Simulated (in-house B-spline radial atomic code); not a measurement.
A run on Bk that did not converge. Method: scalar-relativistic (X2C) CAM-B3LYP, spin-polarised, spherical fractional occupations, Fermi nucleus of rms radius 5.81532 fm; computed with a B-spline radial code for spherical atoms.

Command:
```bash
python run_scf.py task.json out
```
Settings (nuclear radius in fm, mass in u):
```
Z                97
configuration    [Rn] 5f9 7s2
hamiltonian      x2c
method           camb3lyp
spin_polarised   True
nucleus          fermi
rms_radius       5.81532
atomic_mass      247.07031
speed_of_light   137.035999084
```

First and last ten iterations of the last attempt (damped for 15 steps, keeping 80 % of the old Fock matrix, then DIIS):
```
 iter        energy (Eh)    residual
    1      -32060.043841    1.77e+00
    2      -32074.340792    6.73e-01
    3      -32081.461220    5.06e-01
    4      -32085.340150    3.49e-01
    5      -32087.402013    2.33e-01
    6      -32088.471325    1.56e-01
    7      -32089.014156    1.06e-01
    8      -32089.286579    7.45e-02
    9      -32089.424141    5.57e-02
   10      -32089.495497    4.28e-02
  111      -32089.590040    5.19e-06
  112      -32089.590041    4.99e-06
  113      -32089.590041    5.74e-06
  114      -32089.590041    6.66e-06
  115      -32089.590040    4.05e-06
  116      -32089.590040    3.46e-06
  117      -32089.590040    3.80e-06
  118      -32089.590040    4.16e-06
  119      -32089.590040    5.63e-06
  120      -32089.590040    5.04e-06
 not converged after 120 iterations
```

The smallest residual met was 3.2e-06; the threshold is about 1e-06. Over the last five steps the energy moves by less than 3e-07 hartree, but the orbitals didn't meet the threshold. Run time, properties included: 52 s on 1 thread of Arm Neoverse V1, on a shared host.
